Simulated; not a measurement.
Results of a calculation; reference values are marked as such.
Fl, 114 electrons, occupied as [Rn] 5f14 6d10 7s2 7d2 (a chosen configuration; the ground configuration is not known). Code: a radial shooting solver on a logarithmic mesh with Libxc functionals. Model: scalar-relativistic Kohn-Sham, LDA (Slater exchange, Perdew-Zunger correlation), spin-unpolarised, spherical densities, point nucleus.

Local quantities along the radius. ELF = 1/(1 + alpha^2) is the electron localisation function; alpha = (tau - tau_W)/tau_unif compares the Pauli kinetic energy density with that of the uniform gas. tau is taken from the large components.

```
   r/bohr * ELF (the largest magnitude, 0.999, reaches the edge; | marks zero)
 0.001473 |                                                      *
 0.002078 |                                                      *
 0.002932 |                                                      *
 0.004135 |                                                     *
 0.005833 |                                                  *
 0.008228 |                                   *
  0.01161 |                  *
  0.01637 |                      *
  0.02309 |                                     *
  0.03257 |                                       *
  0.04632 |                      *
  0.06534 |                        *
  0.09216 |                                     *
     0.13 |                     *
   0.1834 |                             *
   0.2587 |                                   *
   0.3649 |                *
   0.5147 |                                   *
    0.726 |                         *
    1.024 |                           *
    1.445 |                               *
    2.038 |                          *
    2.897 |      *
    4.087 |*
    5.765 |   *
    8.132 |   *
    11.47 |*
    16.18 *
```

On this mesh the ELF has minima near r = 0.014, 0.055, 0.15, 0.36, 0.87, 4.1 bohr, which separate the shells, and maxima near 0.028 (0.76), 0.092 (0.69), 0.22 (0.69), 0.51 (0.65), 1.4 (0.57).

Cost: the run behind this took 0.29 s of wall time on one thread (processor not recorded).
